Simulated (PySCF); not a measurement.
A species of formula C2H10AlAs has this rotational fingerprint, computed with PySCF 2.14.0, PBE0-D3(BJ)/def2-SVP geometry optimisation, gas phase:

* Rotational constants: A = 4184, B = 1633, C = 1304 MHz
* Dipole components: |μa| = 3.26 D, |μb| = 0.03 D, |μc| = 1.21 D
* Inertial defect: -42.91 u·Å²
* κ: -0.77

Question: Which candidate fits, each taken in the one conformer that was computed?
A. `[H][As+:3]([H])([AlH2-:2][CH3:1])[CH3:4]` with C1–Al2–As3–C4 179°
B. `[CH3][AlH-]([CH3])[AsH3+]`
C. `[CH3:1][CH2:2][AlH2-:3][AsH3+:4]` with C1–C2–Al3–As4 -66°

Answer: B. It is [CH3][AlH-]([CH3])[AsH3+], an asymmetric top. The candidates at the same level (rigid rotor, commonest isotopes):

```
                   SMILES  A (MHz)  B (MHz)  C (MHz)  μa (D)  μb (D)  μc (D)  Δ (u·Å²)  point group                        rotor
     C[CH2][AlH2-][AsH3+]     4780     1509     1241    2.81    2.30    0.53    -33.59           C1               asymmetric top
     [CH3][AlH2-][AsH2+]C     7303     1504     1309    3.84    1.79    0.02    -19.09      near Cs  near-prolate asymmetric top
[CH3][AlH-]([CH3])[AsH3+]     4184     1633     1304    3.26    0.03    1.21    -42.91      near Cs               asymmetric top
```

`[CH3][AlH2-][AsH2+]C` has A 75 % too high; `C[CH2][AlH2-][AsH3+]` has A 14 % too high. No structure here is proved a minimum.

Cost: 3 timed runs behind this (PBE0-D3(BJ)/def2-SVP geometry optimisation; inputs of 14 atoms) needed 87 s to 2.8 min of wall time each, on one thread of various Arm Neoverse processors. The hosts were shared, so the times are rough.
